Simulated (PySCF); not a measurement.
Species: C6H8NP.
SMILES: `Cc1cnpc(C)c1`

The closed-shell ground state was solved at several levels (PySCF, density fitting, gas phase, non-relativistic). Isolated species at its PBE0-D3(BJ)/def2-SVP geometry, gas phase.

| level | basis functions | HOMO (eV) | LUMO (eV) | gap (eV) | dipole (D) |
| --- | --- | --- | --- | --- | --- |
| PBE0/def2-TZVP | 302 | -6.90 | -1.64 | 5.26 | 3.52 |
| PBE0/cc-pVDZ | 156 | -6.82 | -1.45 | 5.37 | 3.41 |
| PBE0/def2-SVP | 156 | -6.86 | -1.52 | 5.34 | 3.53 |
| PBE0/pcSseg-0 | 92 | -6.73 | -1.69 | 5.04 | 4.16 |

Q: Estimate the row for PBE0/aug-cc-pVDZ, a basis of 260 functions; the other rows only guide the guess.

A: HOMO -6.94 eV, LUMO -1.68 eV, gap 5.26 eV, dipole 3.63 D.

Q: Over all these levels, which gives the widest orbital gap and which the narrowest?

A: PBE0/cc-pVDZ has the widest, 5.37 eV, and PBE0/pcSseg-0 the narrowest, 5.04 eV. From the narrowest to the widest the HOMO moves by -0.09 eV and the LUMO by +0.24 eV.

Q: How much does the basis alone move the frontier levels among the 5 PBE0 rows (the withheld one included)?

A: The HOMO by 0.21 eV and the LUMO by 0.24 eV. By rising basis size (HOMO, LUMO in eV): pcSseg-0 -6.73, -1.69; cc-pVDZ -6.82, -1.45; def2-SVP -6.86, -1.52; aug-cc-pVDZ -6.94, -1.68; def2-TZVP -6.90, -1.64.

Q: How far do the dipole and the HOMO energy spread over the levels?

A: The dipole runs from 3.41 to 4.16 D (mean 3.65 D) and the HOMO from -6.94 to -6.73 eV.

Wall-clock times with 16 atoms in the input: PBE0/pcSseg-0 NMR shielding, 9.7 s; PBE0/def2-SVP NMR shielding, 18 s; PBE0/cc-pVDZ NMR shielding, 20 s; PBE0/aug-cc-pVDZ NMR shielding, 47 s; PBE0/def2-TZVP NMR shielding, 55 s. They ran on one thread of Arm Neoverse V1. This isn't a like-for-like benchmark. The hosts were shared with other jobs.
